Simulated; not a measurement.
Two structures of CH₄BFO, closed shell, reached by relaxing down either side of one saddle point (PBE0-D4/def2-TZVP). Energies are electronic, without zero-point energy. Computed with an electronic-structure code (basis: def2-TZVPP and def2-QZVPP); correlated methods freeze the cores. Extrapolation: Hartree–Fock as exp(−7.88 √X), correlation as X^−2.97. First:

B1  (-0.003, -0.205, -0.516)
F2  (0.919, -0.897, -1.205)
O3  (-1.174, 0.079, -1.131)
H4  (-1.215, -0.260, -2.030)
C5  (0.296, 0.243, 0.946)
H6  (-0.534, 0.788, 1.394)
H7  (1.187, 0.878, 0.972)
H8  (0.524, -0.626, 1.570)
(Å)

Second:

B1  (-0.092, 0.071, 0.072)
F2  (-0.174, -1.302, -3.480)
O3  (-0.289, -0.289, -1.061)
H4  (-0.231, -0.935, -2.620)
C5  (0.151, 0.528, 1.504)
H6  (-0.718, 1.071, 1.882)
H7  (1.020, 1.188, 1.550)
H8  (0.333, -0.332, 2.152)
(Å)

Question: Which bonds change from the first to the second?

Answer: CH₄BFO ([CH3][B]([OH])[F]) → CH₃BO ([CH3][B][O]) + HF; bonds formed: F2–H4; bonds broken: B1–F2, O3–H4.

Question: Give the saddle point's structure and its height above each. (An estimate is asked for; the value comes from the calculation.)

Answer: By the calculation: 2.481 eV above the first and 0.958 eV above the second (CCSD(T) at an estimated basis limit (MP2 extrapolated from triple and quadruple zeta, plus CCSD(T) − MP2 in triple zeta)).
```
8
angstrom
B -0.4218 0.0421 -0.3686
F 0.6018 -0.8665 -1.5035
O -1.3550 0.1243 -1.2113
H -0.3983 -0.5564 -1.8477
C 0.2613 0.2738 0.9828
H -0.3943 0.8310 1.6534
H 1.1898 0.8329 0.8477
H 0.5165 -0.6811 1.4475
```

T1 diagnostic: at most 0.015.

Labels in which every atom is bracketed show which atoms are joined, not bond orders.

For scale, one of the runs: CCSD(T)/def2-TZVPP, 180 basis functions, launched by `dft run in.yaml --threads 2 --pin off --events-out ev --progress --plain --max-ram 4352MiB`. Time: 51 s of wall clock on 2 CPU threads of an Arm Neoverse V1; the host was shared. Peak host memory: 1.9 GiB.
